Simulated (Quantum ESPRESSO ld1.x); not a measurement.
Results of a calculation; reference values are marked as such.
All-electron atom: Rn73+ in [Ne] 3s2 3p1. Code: ld1.x of Quantum ESPRESSO 7.5. Model: scalar-relativistic Kohn-Sham, LDA (Slater exchange, VWN5 correlation), spin-unpolarised, spherical densities, point nucleus.

Normalised radial functions P(r) = r R(r), r in bohr:

```
   r/bohr * 2s, o 3d (the largest magnitude, 4.1, reaches the edge; | marks zero, & curves that meet)
0.0009281                             o     *
  0.00117                             o      *
 0.001476                             o       *
 0.001862                             o         *
 0.002348                             o          *
 0.002961                             o           *
 0.003734                             o            *
 0.004709                             o             *
 0.005938                             o              *
 0.007489                             o              *
 0.009444                             o            *
  0.01191                             o         *
  0.01502                             |o    *
  0.01894                             *o
  0.02389                     *       | o
  0.03013             *               |   o
  0.03799      *                      |     o
  0.04791  *                          |       o
  0.06043  *                          |           o
   0.0762       *                     |               o
   0.0961              *              |                 o
   0.1212                     *       |                  o
   0.1528                          *  |               o
   0.1928                            *|           o
   0.2431                             *     o
   0.3066                             *  o
   0.3866                             *o
   0.4876                             &
   0.6149                             &
   0.7754                             &
```

2s: eigenvalue -24425 eV, 1 radial node at r = 0.0186 bohr, <r> = 0.0625 bohr, 90 % of the charge inside 0.0972 bohr. 3d (empty): eigenvalue -8600.3 eV, 0 radial nodes, <r> = 0.133 bohr, 90 % of the charge inside 0.202 bohr.

Time and hardware: the calculation behind this took 1.3 s of wall time on one thread (processor not recorded).
